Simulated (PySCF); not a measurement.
H3AlO3 (SMILES [OH][Al]([OH])[OH]), singlet, geometry from GFN2-xTB (such geometries of metal compounds can be far from the true shape); HF/6-31G* (PySCF).

Starting point, a job that works:

PySCF was given this input:
```python
from pyscf import gto, scf

mol = gto.M(
    atom='''
Al   -0.000000   -0.000000   -0.000000
O    -1.085972   -1.252179    0.078153
H    -1.933250   -1.437980   -0.301823
O    -0.334242    1.331109   -0.932644
H     0.106985    2.144434   -1.134150
O     1.420214   -0.078930    0.854492
H     1.826265   -0.706455    1.435973
''',
    basis='6-31g*',
    charge=0,
    spin=0,
    verbose=4,
)

mf = scf.RHF(mol)
mf.kernel()
```

It converges to -468.38603 Eh.

Edit:
```diff
 mf = scf.RHF(mol)
-mf.kernel()
+mf.kernel
+print('E =', mf.e_tot)
```

What does the program do after this edit?

mf.kernel was named but not called. No SCF is run; the script ends without an error and prints an energy of 0.

Edit:
```diff
     atom='''
-Al   -0.000000   -0.000000   -0.000000
-O    -1.085972   -1.252179    0.078153
-H    -1.933250   -1.437980   -0.301823
-O    -0.334242    1.331109   -0.932644
-H     0.106985    2.144434   -1.134150
-O     1.420214   -0.078930    0.854492
-H     1.826265   -0.706455    1.435973
+Al   -0.00000000   -0.00000000   -0.00000000
+O    -1.08597176   -1.25217867    0.07815260
+H    -1.93325027   -1.43797965   -0.30182312
+O    -0.33424217    1.33110871   -0.93264447
+H     0.10698534    2.14443421   -1.13414960
+H     0.10698534    2.14443421   -1.13414960
+O     1.42021393   -0.07893003    0.85449188
+H     1.82626493   -0.70645456    1.43597272
 ''',
```

What happens when this is run?

The line of atom 5 was pasted twice. The program stops before any SCF cycle: `RuntimeError: Electron number 41 and spin 0 are not consistent`.

Edit:
```diff
 mf = scf.RHF(mol)
+mf.max_cycle = 2
 mf.kernel()
```

What happens when this is run?

max_cycle is too small for the SCF. The run doesn't converge: `SCF not converged.`.

Edit:
```diff
     atom='''
-Al   -0.000000   -0.000000   -0.000000
-O    -1.085972   -1.252179    0.078153
-H    -1.933250   -1.437980   -0.301823
-O    -0.334242    1.331109   -0.932644
-H     0.106985    2.144434   -1.134150
-O     1.420214   -0.078930    0.854492
-H     1.826265   -0.706455    1.435973
+Al   -0.00000000   -0.00000000   -0.00000000
+O    -1.08597176   -1.25217867    0.07815260
+H    -1.93325027   -1.43797965   -0.30182312
+O    -0.33424217    1.33110871   -0.93264447
+Hh     0.10698534    2.14443421   -1.13414960
+O     1.42021393   -0.07893003    0.85449188
+H     1.82626493   -0.70645456    1.43597272
 ''',
```

What does the program do after this edit?

The element symbol of atom 5 was typed as Hh. The program stops before any SCF cycle: `RuntimeError: Unsupported atom symbol HH`.

Edit:
```diff
 mf = scf.RHF(mol)
+mf.max_cycles = 200
+mf.conv_tol = 1e-2
 mf.kernel()
```

What happens when this is run?

mf.max_cycles is no attribute (max_cycle is), and conv_tol is loose. The run ends without an error and gives nearly the same energy, 4.8 µEh from the correct input's -468.38603 Eh.
